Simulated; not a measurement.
Reactions of CH$_{5}$SSb, SMILES `C[S][SbH2]`.

Program: an electronic-structure code. Geometries: PBE0-D4/def2-TZVP. ΔE: electronic, gas phase. CCSD(T)/CBS adds triple-zeta CCSD(T) − MP2 to the extrapolated MP2 energy (def2 sets, frozen cores). This one scheme is used for every species. DFT in def2-TZVPP. Elements past krypton have def2 core potentials. For Sb, Te outer-core shells are correlated without core-valence functions, which leaves a few kJ/mol of doubt a bond. One conformer a species, not always the lowest.

```
                                                           reaction  CCSD(T)/CBS(def2) (kJ/mol)
                     `C[S][SbH2]` + `CNC` → `C[N](C)[SbH2]` + CH₃SH                          71
           `C[S][SbH2]` + `CC(O)(F)F` → `COC(C)(F)F` + `[SH][SbH2]`                          44
                        `C[S][SbH2]` + H₂Te → `[SbH2][TeH]` + CH₃SH                         -40
`C[S][SbH2]` + `C[C@@H]1O[C@H]1C` → `C[C@H]1O[C@@H]1[SbH2]` + `CSC`                          92
                   `C[S][SbH2]` + `C=C=N` → `C=C=[N][SbH2]` + CH₃SH                          37
                       `C[S][SbH2]` + `CBO` → `CBOC` + `[SH][SbH2]`                           ?
                          `C[S][SbH2]` + H₂O → `[OH][SbH2]` + CH₃SH                           ?
                 `C[S][SbH2]` + `F[SiH3]` → `F[SiH2][SbH2]` + CH₃SH                          15
```

**Question.** Fill in the missing values. (Estimate.)

**Answer.** The program gave: `C[S][SbH2]` + `CBO` → `CBOC` + `[SH][SbH2]`: +36.4 kJ/mol; `C[S][SbH2]` + H₂O → `[OH][SbH2]` + CH₃SH: +53.3 kJ/mol.

Largest T1 diagnostic: 0.015, for `C=C=[N][SbH2]`.

Wall-clock times of runs on species here (3 to 13 atoms): PBE0-D4/def2-TZVPP single point (20 runs), 0.2 to 6 s each; PBE0-D4/def2-TZVP relaxation (20 runs), 0.8 to 78 s each; CCSD(T)/def2-TZVPP single point (20 runs), 0.3 s to 6.9 min each; PBE0-D4/def2-TZVP vibrational analysis (17 runs), 0.8 s to 2.8 min each. They ran on 2 to 4 threads of various Arm Neoverse and Intel Xeon processors (where recorded). Some hosts were shared, so the times are rough. The program was a development build.
